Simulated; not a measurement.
Q: Ac3+, 86 electrons, occupied as [Hg] 6p5 6d1 (not the ground configuration). All-electron calculation, scalar-relativistic Kohn-Sham, PBE, spin-polarised, spherical densities, finite nucleus; open shells are filled with parallel spins first (spin-orbit coupling, left out, can overturn this in heavy ions); Fermi nuclear charge, rms radius 5.6697 fm. Program: a radial shooting solver on a logarithmic mesh with Libxc functionals. Some entries of the table are withheld. Estimate them.

orbital,occ.,eigenvalue (hartree),<1/r> (bohr^-1),r(max) (bohr)
1s up,1,-3932.720,115.7,0.008618
1s down,1,-3932.719,115.7,0.008618
2s up,1,-726.8525,27.25,0.05080
2s down,1,-726.8512,27.25,0.05080
2p up,3,-610.9109,23.16,0.04303
2p down,3,-610.9093,23.16,0.04303
3s up,1,-181.9550,10.07,0.1435
3s down,1,-181.9539,10.07,0.1435
3p up,3,-149.4651,8.909,0.1455
3p down,3,-149.4639,8.909,0.1455
3d up,5,-119.7365,8.297,0.1188
3d down,5,-119.7351,8.297,0.1188
4s up,1,-45.89796,4.380,0.3204
4s down,1,-45.89599,4.380,0.3204
4p up,3,-35.26479,3.884,0.3409
4p down,3,-35.26279,3.884,0.3409
4d up,5,-24.04329,3.507,0.3445
4d down,5,-24.04102,3.507,0.3445
4f up,7,-11.97112,3.154,0.3020
4f down,7,-11.96867,3.154,0.3020
5s up,1,-10.55840,1.942,0.6741
5s down,1,-10.55249,1.942,0.6741
5p up,3,-7.34823,1.680,0.7484
5p down,3,-7.34267,1.680,0.7485
5d up,5,(1),1.373,0.8562
5d down,5,(2),1.375,0.8562
6s up,1,-2.37647,(3),1.459
6s down,1,-2.33938,(4),1.451
6p up,3,-1.60192,0.6740,1.730
6p down,2,-1.55322,0.6782,1.719
6d up,1,-0.83290,0.4768,2.332
6d down,0,-0.78393,0.4717,2.344

A: 
(1) 5d up eigenvalue (hartree): -3.85292
(2) 5d down eigenvalue (hartree): -3.84519
(3) 6s up <1/r> (bohr^-1): 0.8264
(4) 6s down <1/r> (bohr^-1): 0.8331

Time and hardware: the calculation behind this took 0.41 s (wall time) on one thread (processor not recorded).
